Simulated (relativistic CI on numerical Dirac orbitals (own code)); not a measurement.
Method of calculation: Dirac-Coulomb-Breit CI, KLI orbitals optimised for each configuration, a model potential for QED, unscaled Slater integrals (own radial code, finite nucleus).

The strongest absorption lines from the ground level of an ion, among the configurations computed and to levels below about 109 eV (vacuum wavelength in Å, gf): 114.92 (0.53), 115.30 (0.24), 125.93 (0.73), 127.03 (0.46), 129.61 (0.72), 129.90 (0.15), 131.33 (0.22), 138.48 (0.24).

(1) Which ion is it?
A. Rn¹³⁺
B. Rn¹⁵⁺
C. Th¹⁹⁺
D. Rn¹⁷⁺

## Answers

(1) B. Rn¹⁵⁺ has 71 electrons and the ground level 5s2.5p6.5d3 4F_3/2; the strongest line goes to 5s2.5p6.5d2.6p 4D°_1/2. The pattern of lines fixes the number of electrons, and along that sequence the line energies rise steadily with the charge (about as its square where n changes within one kind of shell, about linearly where n is kept but much faster in heavy ions where fine structure, which grows about as Z⁴, sets the gap, and irregularly where shells cross), which fixes Z. Configurations outside the model, such as inner-shell arrays, can give stronger lines. At this charge energies of transitions that change n are usually good to better than 1 %, and those within a shell (Δn = 0) to a few per cent. Terms inside the open d or f shell come out 10 to 20 % too wide with unscaled integrals. Levels and lines within the n = 5 or 6 shells can be off by up to 10 % or somewhat more, and those that change n by about 2 %, since core polarisation is missing.

LS names give the leading component of a level, which can be under half, so a name can repeat, a term be missing and a line seem to break the LS rules.

The run behind this took 2.5 s (wall time) on one thread of Intel Xeon 6975P-C (Granite Rapids). The host was shared, so the time is rough.
